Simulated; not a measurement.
**Nudged elastic band run: F2GeH2**

The input (input.yaml):

```yaml
crystal:
  periodic: [false, false, false]
  atoms:
    - { symbol: Ge, position_ang: [0.293924, -0.056661, 0.111562] }
    - { symbol: F, position_ang: [0.328544, -0.013037, 1.847323] }
    - { symbol: H, position_ang: [1.736826, 0.063979, -0.390071] }
    - { symbol: F, position_ang: [-0.558887, 1.378168, -0.368142] }
    - { symbol: H, position_ang: [-0.545706, -1.26635, -0.312773] }
basis:
  gaussian: { orbitals: def2-SVP }
hamiltonian:
  xc: b3lyp
neb:
  order_check: false
  images: 5
  f_tol: 0.03
  max_iterations: 60
  final_atoms:
    - { symbol: Ge, position_ang: [0.38097591, -0.63825637, -0.80639175] }
    - { symbol: F, position_ang: [1.12894438, 0.00220385, 1.29476101] }
    - { symbol: H, position_ang: [0.70792111, 0.79682066, 0.9538013] }
    - { symbol: F, position_ang: [-0.00630994, 1.13221003, -0.45954578] }
    - { symbol: H, position_ang: [-0.95683046, -1.18687917, -0.09472578] }
  initial_path:
    images:
      - { positions_ang: [[0.293924, -0.056661, 0.111562], [0.328544, -0.013037, 1.847323], [1.736826, 0.063979, -0.390071], [-0.558887, 1.378168, -0.368142], [-0.545706, -1.26635, -0.312773]] }
      - { positions_ang: [[0.19606982, -0.03781151, 0.07420927], [0.57745102, -0.00867146, 1.74548083], [1.72376231, 0.04297211, -0.1180125], [-0.63620846, 1.37558952, -0.43239075], [-0.60637368, -1.26597967, -0.38138786]] }
      - { positions_ang: [[0.09821564, -0.01896201, 0.03685655], [0.82635804, -0.00430591, 1.64363866], [1.71069861, 0.02196522, 0.154046], [-0.71352993, 1.37301104, -0.49663949], [-0.66704137, -1.26560934, -0.45000272]] }
      - { positions_ang: [[0.00036146, -0.00011252, -0.00049618], [1.07526506, 5.963e-05, 1.54179649], [1.69763492, 0.00095833, 0.42610451], [-0.79085139, 1.37043257, -0.56088824], [-0.72770905, -1.26523901, -0.51861758]] }
      - { positions_ang: [[0.12723294, -0.21282714, -0.26912804], [1.09315817, 0.00077437, 1.45945133], [1.36773032, 0.26624578, 0.60200344], [-0.52933757, 1.29102505, -0.52710742], [-0.80408285, -1.23911906, -0.37732031]] }
      - { positions_ang: [[0.25410443, -0.42554175, -0.53775989], [1.11105127, 0.00148911, 1.37710617], [1.03782571, 0.53153322, 0.77790237], [-0.26782376, 1.21161754, -0.4933266], [-0.88045666, -1.21299912, -0.23602305]] }
      - { positions_ang: [[0.38097591, -0.63825637, -0.80639175], [1.12894438, 0.00220385, 1.29476101], [0.70792111, 0.79682066, 0.9538013], [-0.00630994, 1.13221003, -0.45954578], [-0.95683046, -1.18687917, -0.09472578]] }
```

Launched with:

```bash
$ dft run input.yaml --threads 1 --pin off --max-ram 2048MiB --backend cpu --events-out ev --progress --plain --runs-dir out
```

Output, in part (warnings, iteration lines, the closing report on the highest movable image, with atoms numbered from 0):

```
NEB end point (image 0): max|allowed force component| = 2.193e-2 eV/Å (the criterion of neb.relax_end_points is 1.000e-2)
NEB end point (image 6): max|allowed force component| = 1.763e-2 eV/Å (the criterion of neb.relax_end_points is 1.000e-2)
NEB iter   1: max|band force component| = 1.104e1 eV/Å  barrier→ = 4.0100 eV  barrier← = 2.7375 eV  Δτ_max = 0.1929 Å  (170 SCF iters)
NEB iter   2: max|band force component| = 2.093e0 eV/Å  barrier→ = 2.7545 eV  barrier← = 1.4819 eV  Δτ_max = 0.1936 Å  (154 SCF iters)
NEB iter   3: max|band force component| = 1.602e0 eV/Å  barrier→ = 2.5762 eV  barrier← = 1.3036 eV  Δτ_max = 0.1944 Å  (142 SCF iters)
NEB iter   4: max|band force component| = 1.451e0 eV/Å  barrier→ = 2.7461 eV  barrier← = 1.4736 eV  Δτ_max = 0.1776 Å  (142 SCF iters)
NEB iter   5: max|band force component| = 1.839e0 eV/Å  barrier→ = 2.3473 eV  barrier← = 1.0748 eV  Δτ_max = 0.0912 Å  (146 SCF iters)
NEB iter   6: max|band force component| = 2.725e0 eV/Å  barrier→ = 2.4834 eV  barrier← = 1.2108 eV  Δτ_max = 0.0452 Å  (135 SCF iters)
NEB iter   7: max|band force component| = 1.353e0 eV/Å  barrier→ = 2.4974 eV  barrier← = 1.2248 eV  Δτ_max = 0.0445 Å  (131 SCF iters)
NEB iter   8: max|band force component| = 5.098e-1 eV/Å  barrier→ = 2.5290 eV  barrier← = 1.2564 eV  Δτ_max = 0.0844 Å  (133 SCF iters)
NEB iter   9: max|band force component| = 5.060e-1 eV/Å  barrier→ = 2.5723 eV  barrier← = 1.2998 eV  CI = image 2  Δτ_max = 0.0408 Å  (131 SCF iters)
NEB iter  10: max|band force component| = 1.592e-1 eV/Å  barrier→ = 2.5754 eV  barrier← = 1.3028 eV  CI = image 2  Δτ_max = 0.0141 Å  (131 SCF iters)
NEB iter  11: max|band force component| = 8.001e-2 eV/Å  barrier→ = 2.5735 eV  barrier← = 1.3010 eV  CI = image 2  Δτ_max = 0.0141 Å  (131 SCF iters)
NEB iter  12: max|band force component| = 2.786e-2 eV/Å  barrier→ = 2.5729 eV  barrier← = 1.3003 eV  CI = image 2  Δτ_max = 0.0000 Å  (252 SCF iters)
Total energy: -61973.45186759 eV, -2277.4823490194 hartree
Atom 0 at     0.239217    -0.090126    -0.338379 Å, force     0.003059     0.008510     0.004487 eV/Å
Atom 1 at     0.941728     0.015382     1.539306 Å, force    -0.000696    -0.001577    -0.004075 eV/Å
Atom 2 at     1.660417     0.070123     0.453043 Å, force     0.005187    -0.002839     0.002336 eV/Å
Atom 3 at    -0.759890     1.337707    -0.466663 Å, force    -0.003828     0.004520    -0.003585 eV/Å
Atom 4 at    -0.826772    -1.226986    -0.299407 Å, force    -0.003723    -0.008614     0.000836 eV/Å
Dipole moment:     0.188435    -0.347817    -0.315083 e Å
```

The forces met the threshold. Neighbouring images differ by up to 1.7 eV, so the band resolves the path poorly. A vibrational analysis at the climbing image gives one clearly imaginary mode, 1301i cm⁻¹: a first-order saddle point. The orbitals stay closed-shell, which can raise the energy where a bond breaks towards radicals; this wasn't checked here.

Final band (atoms are numbered from 1 in the order of the input):

| image | path coordinate (Å) | energy (eV) | Ge1–F2 (Å) | Ge1–H3 (Å) | F2–H3 (Å) |
| --- | --- | --- | --- | --- | --- |
| 0 | 0.00 | 0.00 | 1.74 | 1.53 | 2.64 |
| 1 | 0.63 | 0.85 | 1.77 | 1.52 | 1.99 |
| 2 | 1.26 | 2.57 | 2.01 | 1.63 | 1.30 |
| 3 | 1.89 | 1.66 | 2.36 | 2.31 | 0.94 |
| 4 | 2.52 | 1.54 | 2.41 | 2.79 | 0.93 |
| 5 | 3.14 | 1.43 | 2.41 | 2.69 | 0.93 |
| 6 | 3.77 | 1.27 | 2.32 | 2.29 | 0.96 |

Time of the run: 120 s on 1 thread of Arm Neoverse V2, on a shared host, peak memory 0.13 GiB.
